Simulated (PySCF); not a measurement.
## Telling isomers of C$_{6}$H$_{3}$F$_{3}$O apart by NMR

One conformer, no relativistic terms, fast rotation and ring inversion assumed for equivalent nuclei, no solvent. Shieldings: GIAO PBE0/pcSseg-1; geometry: GFN2-xTB; PySCF 2.14.0 with density-fitted response routines.

Shifts are taken against calculated references (same method and geometry level): ¹H and ¹³C vs TMS. Splittings of carbon signals by F and P are missing where no couplings were computed. Where no couplings were computed, multiplicities follow the n + 1 count of equivalent neighbours, and m marks all less simple cases (inequivalent or close neighbours, rings, F or P nearby). Shifts are as computed. Against solution values, carbons near 30 ppm lie about +3 ppm off and those near 130 ppm about +5 ppm. Of 1211 compounds with measured shifts, 218 miss one by over three times the rms of a fit or turn the order of signals round; such compounds aren't used in these exercises.

(1) Tabulate the signals of `C=C(C#CC(F)(F)F)C=O`, `FC(F)=C(F)c1ccco1`, `CC(=O)C#CC(F)=C(F)F`, `O=C1CC=C1C(F)=C(F)F` and their relative energies.

(2) What is the quickest way to tell CC(=O)C#CC(F)=C(F)F from O=C1CC=C1C(F)=C(F)F?

(3) What is the quickest way to tell C=C(C#CC(F)(F)F)C=O from O=C1CC=C1C(F)=C(F)F?

(4) What is the quickest way to tell C=C(C#CC(F)(F)F)C=O from CC(=O)C#CC(F)=C(F)F?

Answers

(1) 
| SMILES | carbon types | δC | δH | E rel. (kcal/mol) |
| --- | --- | --- | --- | --- |
| C=C(C#CC(F)(F)F)C=O | 4×C 1×CH 1×CH2 | 190.7, 150.2, 130.8, 124.3, 92.4, 88.2 | 9.70 (s, 1H), 7.48 (br s, 1H), 6.78 (br s, 1H) | 18.9 |
| FC(F)=C(F)c1ccco1 | 3×C 3×CH | 167.5, 149.0, 148.4, 134.0, 118.7, 116.5 | 7.62 (m, 1H), 6.94 (m, 1H), 6.84 (m, 1H) | 0.0 |
| CC(=O)C#CC(F)=C(F)F | 5×C 1×CH3 | 184.6, 176.5, 123.6, 112.9, 81.2, 35.4 | 2.47 (s, 3H) | 32.1 |
| O=C1CC=C1C(F)=C(F)F | 4×C 1×CH 1×CH2 | 184.1, 169.9, 159.5, 147.4, 131.1, 52.3 | 8.35 (m, 1H), 3.40 (m, 2H) | 17.0 |

Energies are electronic energies at PBE0/pcSseg-1 on these geometries, without zero-point or thermal terms, each for the one conformer computed, which needn't be the lowest.

(2) Both give the same number of carbon signals, but DEPT or the intensities differ. The first has a methyl carbon α to a carbonyl (CH3) at 35.4 ppm, the second a β carbon of a C=C–C=O unit (CH) at 159.5 ppm. Their most deshielded carbons lie at 184.6 and 184.1 ppm. In the proton spectra the most deshielded non-exchanging signals are 2.47 (s, 3H) and 8.35 (m, 1H).

(3) Both give the same number of carbon signals, with the same numbers of each carbon type, so the positions decide. The first has a β carbon of a C=C–C=O unit (CH2) at 150.2 ppm, the second an sp3 CH2 α to a carbonyl at 52.3 ppm. Their most deshielded carbons lie at 190.7 and 184.1 ppm. In the proton spectra the most deshielded non-exchanging signals are 9.70 (s, 1H) and 8.35 (m, 1H).

(4) Both give the same number of carbon signals, but DEPT or the intensities differ. The first has an aldehyde carbonyl carbon (CH) at 190.7 ppm, the second a methyl carbon α to a carbonyl (CH3) at 35.4 ppm. Their most deshielded carbons lie at 190.7 and 184.6 ppm. In the proton spectra the most deshielded non-exchanging signals are 9.70 (s, 1H) and 2.47 (s, 3H).

Cost: 4 timed runs behind this (PBE0/pcSseg-1 NMR shielding; inputs of 13 atoms) took 25 to 38 s of wall time each, on one thread of Arm Neoverse V1 (where recorded). Some hosts were shared with other jobs, which can slow a run.
